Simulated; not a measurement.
Species: Al2+. Configuration: [He] 2p6 3s1 4s2 (not the ground configuration). All-electron calculation, scalar-relativistic Kohn-Sham, PBEsol, spin-unpolarised, spherical densities, point nucleus. Program: a radial shooting solver on a logarithmic mesh with Libxc functionals.

Normalised radial functions P(r) = r R(r), r in bohr:

r	1s	3s	4s
0.008321	0.6850	0.0724	0.0359
0.01075	0.8564	0.0904	0.0449
0.01388	1.0610	0.1118	0.0555
0.01793	1.2989	0.1365	0.0677
0.02317	1.5661	0.1637	0.0813
0.02993	1.8517	0.1919	0.0952
0.03866	2.1348	0.2180	0.1081
0.04994	2.3830	0.2368	0.1174
0.06451	2.5519	0.2409	0.1194
0.08332	2.5917	0.2209	0.1092
0.1076	2.4596	0.1664	0.0819
0.139	2.1408	0.0702	0.0338
0.1796	1.6688	-0.0668	-0.0346
0.2339	1.1141	-0.2327	-0.1169
0.3021	0.6278	-0.3776	-0.1875
0.3902	0.2814	-0.4480	-0.2184
0.5041	0.0942	-0.3835	-0.1783
0.6512	0.0218	-0.1542	-0.0530
0.8411	0.0031	0.2045	0.1322
1.087	0.0002	0.5794	0.3007
1.404	0.0000	0.8184	0.3439
1.813	0.0000	0.8096	0.1800
2.342	0.0000	0.5828	-0.1545
3.025	0.0000	0.3077	-0.4846
3.908	0.0000	0.1116	-0.6028
5.048	0.0000	0.0252	-0.4506
6.521	0.0000	0.0031	-0.2053
8.423	0.0000	0.0002	-0.0556
10.88	0.0000	0.0000	-0.0080

1s: eigenvalue -1593.5 eV, 0 radial nodes, <r> = 0.120 bohr, 90 % of the charge inside 0.215 bohr. 3s: eigenvalue -39.104 eV, 2 radial nodes at r = 0.160, 0.733 bohr, <r> = 1.78 bohr, 90 % of the charge inside 2.62 bohr. 4s: eigenvalue -14.197 eV, 3 radial nodes at r = 0.159, 0.704, 2.10 bohr, <r> = 3.97 bohr, 90 % of the charge inside 5.61 bohr.

The run behind this took 0.04 s on one thread (processor not recorded).
